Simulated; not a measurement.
Values are calculated unless marked as measured or tabulated.
All-electron atom: Ho+ in [Kr] 4d10 4f12 5s2 5p5 6s1 (not the ground configuration).

Level of theory: scalar-relativistic Kohn-Sham, PBE, spin-unpolarised, spherical densities, finite nucleus; Fermi nuclear charge, rms radius 5.2022 fm (a radial shooting solver on a logarithmic mesh with Libxc functionals).

Energy parts (Ry):
| part | energy |
|---|---|
| total | -25228.1209 |
| kinetic | 27278.4112 |
| electron-nucleus | -61802.3562 |
| Hartree | 9836.2957 |
| exchange-correlation | -540.4715 |

Orbitals (lengths in bohr, moments of r in powers of bohr; <r^-3> diverges for s and p1/2):
1s: occ. 2; eigenvalue (Ry) -4078.614; <r^4> 9.255e-07; <r^2> 0.0005883
2s: occ. 2; eigenvalue (Ry) -682.4749; <r^4> 0.0001447; <r^2> 0.009169
2p: occ. 6; eigenvalue (Ry) -604.7203; <r^4> 0.0001095; <r^2> 0.007440; <r^-3> 13550
3s: occ. 2; eigenvalue (Ry) -152.5865; <r^4> 0.005494; <r^2> 0.06037
3p: occ. 6; eigenvalue (Ry) -128.8174; <r^4> 0.005790; <r^2> 0.06070; <r^-3> 2901
3d: occ. 10; eigenvalue (Ry) -98.64786; <r^4> 0.004559; <r^2> 0.05070; <r^-3> 386.8
4s: occ. 2; eigenvalue (Ry) -30.33697; <r^4> 0.1351; <r^2> 0.3045
4p: occ. 6; eigenvalue (Ry) -22.52442; <r^4> 0.1789; <r^2> 0.3454; <r^-3> 649.7
4d: occ. 10; eigenvalue (Ry) -11.96866; <r^4> 0.2840; <r^2> 0.4159; <r^-3> 72.37
4f: occ. 12; eigenvalue (Ry) -0.55941; <r^4> 5.670; <r^2> 1.158; <r^-3> 9.271
5s: occ. 2; eigenvalue (Ry) -4.14541; <r^4> 5.192; <r^2> 1.859
5p: occ. 5; eigenvalue (Ry) -2.36553; <r^4> 11.29; <r^2> 2.665; <r^-3> 78.96
5d: occ. 0; eigenvalue (Ry) -0.50565; <r^4> 179.4; <r^2> 9.503; <r^-3> 2.706
6s: occ. 1; eigenvalue (Ry) -0.66426; <r^4> 346.2; <r^2> 15.13
6p: occ. 0; eigenvalue (Ry) -0.40431; <r^4> 998.8; <r^2> 25.67; <r^-3> 6.653

The highest occupied level is 4f at -7.611 eV. The electron density at the nucleus is 8.473e+05 e/bohr^3 (large components only). Summed over all electrons, <r^2> = 53.96 bohr^2, which gives a Langevin (diamagnetic) susceptibility term of -42.7 x 10^-6 cm^3/mol.

Timing: the run behind this took 0.2 s of wall time on one thread (processor not recorded).
